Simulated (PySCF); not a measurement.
# H4Si4 (charge 0, multiplicity 1)

All values below come from PBE0-D3(BJ)/def2-TZVP run with PySCF. In this run the bonds changed from the drawn structure [SiH]1=[SiH][SiH]=[SiH]1.

```
Property                                        Value
-------------  --------------------------------------
HOMO                                         -5.93 eV
dipole moment                                  2.13 D
LUMO                                         -2.59 eV
HOMO–LUMO gap                                 3.34 eV
total energy                            -1159.8415 Ha
cost           about 50 core-seconds (a rough figure)
```

```xyz
8

Si    -0.3144     1.2014    -0.0066
Si    -1.5660    -0.4826     0.6965
Si     0.5031    -1.1122     0.2297
Si     1.8078     0.7278     0.8708
H     -0.7366     2.1950    -1.0361
H     -2.9235    -0.9953     0.3747
H      0.8587    -2.3163    -0.5760
H      2.3709     0.7822    -0.5528
```
Charge 0, spin multiplicity 1.
